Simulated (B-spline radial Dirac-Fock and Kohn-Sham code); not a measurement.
Elastic and transport cross sections of lawrencium for electrons

Level of theory: relativistic (Dirac) partial waves in the static field of the Dirac-Fock atom with Furness-McCarthy exchange, without polarisation or absorption potentials; a radial B-spline solver. σ_tr1 and σ_tr2 weight the cross section with 1 − P₁ and 1 − P₂ of cos θ; "backward" is the share scattered beyond 90°.

```csv
energy (eV),σ (a₀²),σ_tr1 (a₀²),σ_tr2 (a₀²),σ/σ_tr1,backward (%)
26000,2.43,0.0584,0.101,41.6,0.63
30000,2.23,0.0475,0.0840,47.1,0.55
31100,2.19,0.0451,0.0801,48.5,0.53
39900,1.89,0.0314,0.0576,60.2,0.42
43700,1.79,0.0275,0.0510,65.2,0.38
50000,1.66,0.0226,0.0426,73.3,0.33
53000,1.60,0.0207,0.0394,77.2,0.31
85300,1.22,0.0103,0.0206,118,0.19
89400,1.19,0.00966,0.0193,123,0.18
100000,1.11,0.00820,0.0166,136,0.16
107000,1.07,0.00743,0.0151,144,0.15
123000,0.995,0.00606,0.0125,164,0.12
126000,0.983,0.00585,0.0121,168,0.12
156000,0.880,0.00429,0.00904,205,0.094
200000,?,?,?,?,?
300000,0.655,0.00167,0.00370,393,0.041
```

Q: Fill in the row for 200 keV.

A: σ = 0.780 a₀², σ_tr1 = 0.00299 a₀², σ_tr2 = 0.00644 a₀², σ/σ_tr1 = 261, backward 0.070 %. The ratio σ/σ_tr1 is roughly the number of elastic collisions that randomise the direction.

Values without a named source are computed, but for edge energies of neutral atoms, which are taken from tables.
